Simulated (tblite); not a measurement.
Task: Give a GFN2-xTB geometry of `CC(OCF)OCF`.

Result: 
```
atom  x, y, z in Å
C1    -0.397    1.845    0.648
C2     0.061    0.439    0.300
O3     1.412    0.515   -0.097
C4     1.984   -0.666   -0.492
F5     2.039   -1.565    0.552
O6    -0.709   -0.094   -0.773
C7    -1.569   -1.105   -0.458
F8    -2.626   -0.643    0.294
H9    -1.440    1.819    0.951
H10    0.213    2.234    1.456
H11   -0.288    2.478   -0.228
H12   -0.031   -0.230    1.173
H13    1.426   -1.171   -1.296
H14    3.014   -0.449   -0.789
H15   -1.108   -1.908    0.142
H16   -1.989   -1.488   -1.394
```

Any rigid rotation of these coordinates is as good. Atoms count from 1 in this order. Of the pairs four or more bonds apart, O6···H13 is among the closest relative to their van der Waals radii: 2.45 Å, 90 % of the sum of Bondi's values. The C–O distances run from 1.364 Å (O6–C7, drawn single) to 1.424 Å (C2–O6, drawn single), a spread of 0.060 Å.

Bonds between heavy atoms (Å): C1–C2 1.519, C2–O3 1.411, O3–C4 1.370, C4–F5 1.379, C2–O6 1.424, O6–C7 1.364, C7–F8 1.377.

Structure optimised with GFN2-xTB, isolated species.

Point group: C1 (no symmetry element, even within 0.4 Å). Its lowest GFN2-xTB frequency is 8 cm⁻¹, too small to tell a flat minimum from a shallow saddle. One conformer, not necessarily the lowest (C1–C2–O3–C4 -178°, C2–O3–C4–F5 -64°, C1–C2–O6–C7 -110°, C2–O6–C7–F8 70°).

These are computed values.

Wall-clock times with 16 atoms in the input: GFN2-xTB harmonic vibrations run, 0.71 s; GFN2-xTB geometry optimisation, 1.1 s. They ran on one thread of Arm Neoverse N1. This isn't a like-for-like benchmark. The hosts were shared with other jobs.
